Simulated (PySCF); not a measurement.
## Distorted geometries of [Gd(CN)2]+

[Gd(CN)2]+ (singlet in the valence; each metal's 4f electrons, 7 of them, lie in its core potential, out of spins and levels). PySCF 2.14.0, RKS PBE, Gd lcecp-1-SVP with ECP53, C def2-SVP, N def2-SVP; non-relativistic Hamiltonian with scalar-relativistic core potentials where named; density fitting; no spin-orbit coupling. Relaxed geometry:

```xyz
5

Gd    0.0101   -1.2709    0.0000
C    -0.0007    0.0832    1.8232
N    -0.0060    0.7508    2.8006
C    -0.0007    0.0832   -1.8232
N    -0.0060    0.7508   -2.8006
```

Question: Order these distorted geometries by energy above the relaxed one, lowest first.
A.
```xyz
5

Gd   -0.0043   -1.3365   -0.0750
C    -0.1627    0.1038    1.7245
N     0.0788    0.8349    2.9235
C     0.0618    0.1570   -1.7692
N     0.0232    0.6380   -2.8037
```
B.
```xyz
5

Gd   -0.0106   -1.2844   -0.0551
C     0.0008    0.0939    1.8257
N    -0.0005    0.7883    2.8007
C    -0.0129    0.0613   -1.7486
N     0.0200    0.7381   -2.8227
```
C.
```xyz
5

Gd   -0.0780   -1.5337    0.0970
C     0.0904    0.3309    1.8636
N    -0.1019    0.8072    2.5720
C     0.1011   -0.0073   -1.8183
N    -0.0148    0.8002   -2.7144
```

Answer: B (0.44 eV), A (2.04 eV), C (11.39 eV).

Question: Which forces (eV/Å) act in the one that lies 11.39 eV up?

Answer: 
```
Gd    0.45   3.30   0.02
C    20.70 -54.71 -79.53
N   -20.96  52.78  78.06
C    -0.50   0.44  -0.55
N     0.31  -1.82   2.00
```
Forces carry noise of the integration grid, about 0.01 to 0.03 eV/Å.

An lcecp potential fixes the number of 4f electrons, so in runs with it no electron can move into or out of that shell.

Time and hardware: 4 timed runs behind this (inputs of 5 atoms) needed 3.6 to 92 s of wall time each, on 2 threads of Arm Neoverse V1. The hosts were shared with other jobs, which can slow a run.
